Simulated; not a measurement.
Molecule: CF$_{2}$, charge 0, multiplicity 3. SMILES: F[C]F
Structure (B3LYP-D3(BJ)/def2-TZVP minimum search):
```xyz
3

F     -1.1297    -0.2200     0.0141
C     -0.0234     0.4961     0.0204
F      1.1453    -0.1107    -0.0277
```
Charge 0, spin multiplicity 3. This is the lowest triplet, an excited state; the ground state of CF$_{2}$ is a closed-shell singlet. All values below are for the triplet.

Computed values are from the program. Cores are frozen in MP2, double hybrids, RPA and coupled cluster. Open shells: UHF or UKS. Spin-orbit coupling is left out. No relativistic terms. CBS marks a two-point X^-3 extrapolation of the correlation energy; Hartree-Fock from the larger set. [CCSD(T)-MP2]/basis is that difference in the basis named.

**Question.** What is the vertical ionisation energy (to the doublet) at RI-MP2/CBS(aug-cc-pVTZ,aug-cc-pVQZ)+[CCSD(T)-MP2]/aug-cc-pVTZ?

**Answer.** 9.54 eV.

**Question.** What is the total energy at CCSD(T)/CBS(cc-pVTZ,cc-pVQZ)?

**Answer.** -237.4412 Eh.

**Question.** What is the dipole moment at CCSD(T)/aug-cc-pVDZ?

**Answer.** 0.44 D.

**Question.** What is the enthalpy of formation, 298 K (by atomisation, measured atoms) at CCSD(T)/CBS(cc-pVTZ,cc-pVQZ)?

**Answer.** 10.8 kcal/mol.

**Question.** What is the highest harmonic wavenumber at B3LYP-D3(BJ)/def2-TZVP?

**Answer.** 1299 cm⁻¹.
